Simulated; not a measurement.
Ionisation ladder of rhodium, from Rh XXIII to Rh XLIV. Each ion is in the ground configuration listed by NIST, and IE = E(next ion) - E(this ion). All-electron calculation, scalar-relativistic Kohn-Sham, PBEsol, spin-polarised, spherical densities, finite nucleus; open shells are filled with parallel spins first (spin-orbit coupling, left out, can overturn this in heavy ions); Fermi nuclear charge, rms radius 4.4945 fm. Program: a radial shooting solver on a logarithmic mesh with Libxc functionals.

species     configuration  E (hartree)  IE, Delta-SCF (eV)  -e(HOMO) (eV)     HOMO  <r> HOMO (bohr)  IE, NIST (eV)       kind  error (eV)
Rh XXIII         [Ar] 3d5  -4512.78403              1066.0         1033.1    3d up            0.330           1061     theory        +5.0
Rh XXIV          [Ar] 3d4  -4473.60991              1133.2         1099.6    3d up            0.325           1131     theory        +2.2
Rh XXV           [Ar] 3d3  -4431.96740              1201.6         1167.4    3d up            0.321           1202     theory        -0.4
Rh XXVI          [Ar] 3d2  -4387.81038              1271.2         1236.5    3d up            0.316           1274     theory        -2.8
Rh XXVII         [Ar] 3d1  -4341.09643              1341.7         1306.6    3d up            0.312           1344     theory        -2.3
Rh XXVIII            [Ar]  -4291.78830              1556.5         1525.1       3p            0.345           1544  semi-emp.       +12.5
Rh XXIX      [Ne] 3s2 3p5  -4234.58701              1620.2         1588.9  3p down            0.342           1605  semi-emp.       +15.3
Rh XXX       [Ne] 3s2 3p4  -4175.04655              1683.1         1652.3  3p down            0.339           1678  semi-emp.        +5.5
Rh XXXI      [Ne] 3s2 3p3  -4113.19451              1766.9         1734.1    3p up            0.335           1763  semi-emp.        +3.9
Rh XXXII     [Ne] 3s2 3p2  -4048.26239              1833.2         1800.5    3p up            0.333           1851  semi-emp.       -17.8
Rh XXXIII    [Ne] 3s2 3p1  -3980.89286              1898.7         1866.6    3p up            0.330           1903  semi-emp.        -4.3
Rh XXXIV         [Ne] 3s2  -3911.11729              2062.0         2033.4       3s            0.339           2063  semi-emp.        -1.0
Rh XXXV          [Ne] 3s1  -3835.34104              2133.3         2104.4    3s up            0.336         2129.2  semi-emp.        +4.1
Rh XXXVI             [Ne]  -3756.94386              5062.4         4972.1       2p            0.121           5018  semi-emp.       +44.4
Rh XXXVII    [He] 2s2 2p5  -3570.90326              5245.3         5155.4  2p down            0.120           5203  semi-emp.       +42.3
Rh XXXVIII   [He] 2s2 2p4  -3378.14022              5425.6         5337.5  2p down            0.119           5406  semi-emp.       +19.6
Rh XXXIX     [He] 2s2 2p3  -3178.75437              5673.4         5578.3    2p up            0.117           5600  semi-emp.       +73.4
Rh XL        [He] 2s2 2p2  -2970.26030              5865.3         5770.6    2p up            0.116           5940  semi-emp.       -74.7
Rh XLI       [He] 2s2 2p1  -2754.71448              6054.1         5961.6    2p up            0.115           6161  semi-emp.      -106.9
Rh XLII          [He] 2s2  -2532.22880              6444.5         6374.6       2s            0.133           6444  semi-emp.        +0.5
Rh XLIII         [He] 2s1  -2295.39728              6629.1         6558.4    2s up            0.132         6623.3     theory        +5.8
Rh XLIV              [He]  -2051.78404               27520          27233       1s           0.0324        27487.0     theory       +32.6

Reference values: NIST Atomic Spectra Database (exp. = measured, semi-emp. = semi-empirical, theory = theoretical value adopted there). Errors are taken from the NIST values before rounding. The ionisation energy per charge of the ion left behind rises most, in proportion, at Rh XLIV ([He]), from 154.16 to 625.44 eV. Against the entries that are not theoretical the mean signed error is +0.1 % and the largest -1.7 %. Open shells are spherical and high-spin; term and fine-structure splittings are not resolved.

Cost: 23 timed runs behind this took 0.03 to 0.15 s of wall time each (median 0.1 s), on one thread (processor not recorded).
